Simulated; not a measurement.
The potassium ion K+, 18 electrons, occupied as [Ar]. Calculated with a radial shooting solver on a logarithmic mesh with Libxc functionals: scalar-relativistic Kohn-Sham, PBE, spin-polarised, spherical densities, finite nucleus; Fermi nuclear charge, rms radius 3.4349 fm.

Unscreened Slater integrals over Kohn-Sham orbitals (eV). They are taken over the spin-up orbitals.

\begin{tabular}{lr}
integral & value \\ \hline
F0(3p,3p) & 17.286 \\
F2(3p,3p) & 8.6278 \\
F0(3p,3s) & 18.248 \\
G1(3p,3s) & 12.053 \\
F0(3p,2p) & 23.696 \\
F2(3p,2p) & 4.1451 \\
G0(3p,2p) & 1.6219 \\
G2(3p,2p) & 1.6474 \\
F0(3p,2s) & 23.370 \\
G1(3p,2s) & 1.2412 \\
F0(3s,3s) & 19.378 \\
F0(3s,2p) & 25.848 \\
G1(3s,2p) & 1.9610 \\
F0(3s,2s) & 25.565 \\
G0(3s,2s) & 1.5719 \\
F0(2p,2p) & 71.097 \\
F2(2p,2p) & 33.152 \\
F0(2p,2s) & 66.565 \\
G1(2p,2s) & 39.097 \\
F0(2s,2s) & 63.581 \\
\end{tabular}

Run time: the calculation behind this took 8.2 s of wall time on one thread (processor not recorded).
